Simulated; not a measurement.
Two structures of CH$_{8}$AlNO$_{3}$, singlet, reached by relaxing down either side of one saddle point (PBE0-D4/def2-TZVP). Energies are electronic, without zero-point energy. Computed with an electronic-structure code (basis: def2-TZVPP and def2-QZVPP); correlated methods freeze the cores. Extrapolation: Hartree–Fock as exp(−7.88 √X), correlation as X^−2.97. First:

Al1  (-0.262, -0.871, -0.565)
O2  (0.495, -1.179, -2.082)
O3  (0.286, -1.804, 0.778)
O4  (-1.919, -0.398, -0.570)
H5  (1.562, 0.828, -0.286)
N6  (0.561, 0.904, -0.132)
C7  (0.275, 1.361, 1.238)
H8  (-0.028, -1.314, -2.869)
H9  (0.810, -2.588, 0.626)
H10  (-2.568, -0.886, -0.068)
H11  (0.215, 1.575, -0.811)
H12  (-0.804, 1.451, 1.348)
H13  (0.748, 2.320, 1.459)
H14  (0.629, 0.601, 1.933)
(Å)

Second:

```csv
atom,x (Å),y (Å),z (Å)
Al1,-0.4422,-0.6724,-0.2020
O2,0.7906,-0.8273,-1.7559
O3,0.0354,-1.8060,0.9821
O4,-1.7524,-0.9492,-1.2961
H5,1.1458,0.0745,-1.7656
N6,-0.0392,1.0259,0.2289
C7,0.6836,1.4561,1.4093
H8,0.1765,-0.9092,-2.4998
H9,-0.0080,-2.7491,0.8458
H10,-2.6544,-1.1012,-1.0267
H11,-0.6120,1.7678,-0.1446
H12,0.0279,1.8405,2.2020
H13,1.4205,2.2394,1.1879
H14,1.2279,0.6103,1.8350
```

Problem. Which bonds change from the first to the second?

Solution. AlH₃O₃ ([OH][Al]([OH])[OH]) + CH₅N ([CH3][NH2]) → CH₆AlNO₂ ([CH3][NH][Al]([OH])[OH]) + H₂O (still joined by a long Al–O bond); bonds formed: O2–H5; dative contacts that become bonds: Al1–N6; bonds broken: H5–N6; bonds weakened to dative contacts: Al1–O2.

Problem. Give the saddle point's structure and its height above each. (Judge from chemistry; the value comes from the calculation.)

Solution. By the calculation: 125.5 kJ/mol above the first and 15.7 kJ/mol above the second (CCSD(T) at an estimated basis limit (MP2 extrapolated from triple and quadruple zeta, plus CCSD(T) − MP2 in triple zeta)).
```xyz
14
angstrom
Al -0.5181 -0.7845 -0.2764
O 0.8775 -0.6322 -1.5785
O -0.1400 -1.8098 1.0300
O -1.8983 -0.9638 -1.2743
H 0.8127 0.3651 -1.1245
N 0.0457 0.9762 0.0388
C 0.7808 1.3811 1.2296
H 0.5986 -0.6290 -2.4988
H -0.1928 -2.7613 0.9981
H -2.7384 -1.2845 -0.9560
H -0.5926 1.7049 -0.2527
H 0.1236 1.5914 2.0808
H 1.3918 2.2715 1.0475
H 1.4496 0.5750 1.5366
```

T1 diagnostic: at most 0.012.

Labels in which every atom is bracketed show which atoms are joined, not bond orders.

For scale, one of the runs: CCSD(T)/def2-TZVPP, 309 basis functions, launched by `dft run in.yaml --threads 8 --pin off --events-out ev --progress --plain --max-ram 19148MiB`. The run took 5.9 min on 8 CPU threads of an Intel Xeon (shared host), with 12 GiB of host memory at its peak.
